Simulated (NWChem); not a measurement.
System: C2H2F2O2; SMILES FC1(F)OCO1

Input file for NWChem:

```
start job
memory heap 200 mb stack 900 mb global 1100 mb
geometry units angstroms
  F      1.098867    -1.041557     0.141169
  C      0.275722     0.003992     0.014434
  F      1.076774     1.073355    -0.027298
  O     -0.585552    -0.089312    -1.044424
  C     -1.636340    -0.023901    -0.085646
  O     -0.693713     0.070615     0.977469
  H     -2.234849    -0.938367    -0.045331
  H     -2.253769     0.872763    -0.189600
end
basis spherical
  * library 6-31g*
end
dft
  xc b3lyp
  iterations 150
end
driver
  maxiter 120
end
task dft optimize
task dft freq
```

The level has its own optimisation; frequencies are unscaled. Brackets give each atom's bonded neighbours.

**Question.** What results follow from this input? (B3LYP/6-31G* (spherical d).) Quantities: r C–F (Å); r C–O [C(FFOO)–O(CC)] (Å); r C–O [C(HHOO)–O(CC)] (Å); r C–H (Å); highest harmonic frequency (cm⁻¹); lowest (cm⁻¹); zero-point energy (kcal/mol); dipole (D).

**Answer.** 
* **r C–F (Å)**: 1.340
* **r C–O [C(FFOO)–O(CC)] (Å)**: 1.390
* **r C–O [C(HHOO)–O(CC)] (Å)**: 1.437
* **r C–H (Å)**: 1.094
* **highest harmonic frequency (cm⁻¹)**: 3151
* **lowest (cm⁻¹)**: 174
* **zero-point energy (kcal/mol)**: 30.3
* **dipole (D)**: 2.35
